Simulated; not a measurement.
Reaction (formal loss of a carbene): `C[O][W]([OH])([OH])([OH])=[S]` → `[CH2]` (triplet) + `[OH][W]([OH])([OH])([OH])=[S]`

Program: an electronic-structure code. Geometries: PBE0-D4/def2-TZVP. ΔE: electronic, gas phase. CCSD(T)/CBS is the MP2 limit (def2-TZVPP, def2-QZVPP) plus CCSD(T) − MP2 in def2-TZVPP, frozen cores. This one scheme is used for every species. Triplets are unrestricted, without spin–orbit coupling. Elements past krypton have def2 core potentials. For W outer-core shells are correlated without core-valence functions, which leaves a few kJ/mol of doubt a bond. One conformer a species, not always the lowest.

```json
{"species": "`C[O][W]([OH])([OH])([OH])=[S]`", "MP2/def2-SVP energy (Eh)": "-805.87505"}
{"species": "`[CH2]` (triplet)", "MP2/def2-SVP energy (Eh)": "-38.98668"}
{"species": "`[OH][W]([OH])([OH])([OH])=[S]`", "MP2/def2-SVP energy (Eh)": "-766.73463"}
```

(1) Work out ΔE.

Largest T1 diagnostic among the species: 0.022, so the coupled-cluster value is less sure than usual.

## Answers

(1) ΔE = (-38.98668) + (-766.73463) − (-805.87505) = 0.15374 Eh = +403.6 kJ/mol. CCSD(T)/CBS gives +401.3 kJ/mol.

Leaving LDA and LC-ωPBE aside and taking each functional with its dispersion term where it has one, the values, not all of them listed here, spread over 39.7 kJ/mol, from r2SCAN0-D4 to ωB97X-V. LDA lies +72.2 kJ/mol from PBE without D4. From r2SCAN to r2SCAN0 (25 % exact exchange), in def2-TZVPP and without D4, ΔE moves by −6.6 kJ/mol.

Wall-clock times of runs on species here (3 to 13 atoms): PBE0-D4/def2-TZVPP single point (3 runs), 0.5 to 8.5 s each on 2 to 3 threads, plus one NVIDIA H100 GPU for 2 of the runs; PBE0-D4/def2-TZVP vibrational analysis (3 runs), 1.9 s to 1.7 min each on 2 to 3 threads, plus one NVIDIA H100 GPU for 2 of the runs. The processor was AMD EPYC 7R13 (where recorded). Some hosts and some GPUs were shared, so the times are rough. The program was a development build.
